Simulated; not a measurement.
Reaction (cleavage of the Si–B bond): `CB(O)[SiH3]` + `O[SiH](F)[SeH]` → `F[SiH]([SeH])O[SiH3]` + `CBO`

Program: an electronic-structure code. Geometries: PBE0-D4/def2-TZVP. ΔE: electronic, gas phase. CCSD(T)/CBS adds triple-zeta CCSD(T) − MP2 to the extrapolated MP2 energy (def2 sets, frozen cores). DFT in def2-TZVPP. For Se outer-core shells are correlated without core-valence functions, which leaves a few kJ/mol of doubt a bond. Scalar relativity is left out up to krypton. Each species was taken in one conformer, which may not be the lowest.

`CB(O)[SiH3]`:

Cartesian coordinates in Å:
```
C -1.481 -0.449 0.587
B 0.056 -0.457 0.302
O 0.794 -1.458 0.848
Si 0.951 0.976 -0.849
H -1.777 0.488 1.072
H -2.046 -0.482 -0.351
H -1.799 -1.283 1.217
H 1.731 -1.412 0.640
H 2.422 0.738 -0.971
H 0.764 2.336 -0.268
H 0.384 1.003 -2.227
```

`O[SiH](F)[SeH]`:

```xyz
7

O    -0.663    1.040    0.819
Si    0.442    0.345   -0.149
F     1.900    0.397    0.491
Se    0.081   -1.873   -0.442
H    -0.927    0.569    1.612
H     0.444    1.138   -1.389
H    -1.277   -1.617   -0.942
```

`F[SiH]([SeH])O[SiH3]`:

Cartesian coordinates in Å:
```
F 2.135 -0.110 -1.492
Si 0.738 0.564 -1.145
Se 1.029 2.261 0.326
O -0.213 -0.604 -0.562
Si -1.164 -1.046 0.706
H 0.174 1.133 -2.383
H 1.631 1.360 1.320
H -0.421 -0.874 1.980
H -1.518 -2.471 0.517
H -2.391 -0.214 0.732
```

`CBO`:

```xyz
8

C    -0.550    0.709   -0.456
B     0.295   -0.257    0.428
O     0.735   -1.429   -0.096
H    -0.718    0.334   -1.468
H    -0.061    1.688   -0.520
H    -1.520    0.900    0.014
H     0.573    0.007    1.573
H     1.245   -1.952    0.526
```

```tsv
level	ΔE (kJ/mol)
ωB97M-V	-123.9
BLYP	-114.4
MP2/def2-SVP	-125.1
CCSD/def2-SVP	-121.2
```

(1) What does CCSD(T)/CBS give? (Best estimate.)

Largest T1 diagnostic among the species: 0.013.

## Answers

(1) The program gave: -125.1 kJ/mol. The listed levels differ from it by 1.2, 10.7, 0.0, 3.9 kJ/mol.

Leaving LDA and LC-ωPBE aside and taking each functional with its dispersion term where it has one, the values, not all of them listed here, spread over 41.6 kJ/mol, from BHLYP-D4 to revPBE-D4. At CCSD(T), def2-SVP lies +7.0 kJ/mol from the extrapolated value and def2-TZVPP +1.7 kJ/mol.

CCSD(T)/CBS has its own doubt, a few kJ/mol and more with outer-core shells, so smaller differences from it don't rank the levels.

Wall-clock times of runs on species here (7 to 11 atoms): revPBE-D4/def2-TZVPP single point (4 runs), 1.1 to 2.8 s each; PBE0-D4/def2-TZVPP single point (4 runs), 1.2 to 3.8 s each; LC-wPBE/def2-TZVPP single point (3 runs), 1.8 to 3.8 s each; B97M-V/def2-TZVPP single point (4 runs), 3.4 to 11 s each; PBE0-D4/def2-TZVP relaxation (4 runs), 9.5 s to 2.9 min each; PBE0-D4/def2-TZVP vibrational analysis (4 runs), 39 s to 3.1 min each. They ran on 2 to 4 threads of Intel Xeon 6975P-C or Intel Xeon Platinum 8259CL (where recorded). Some hosts were shared, so the times are rough. The program was a development build.
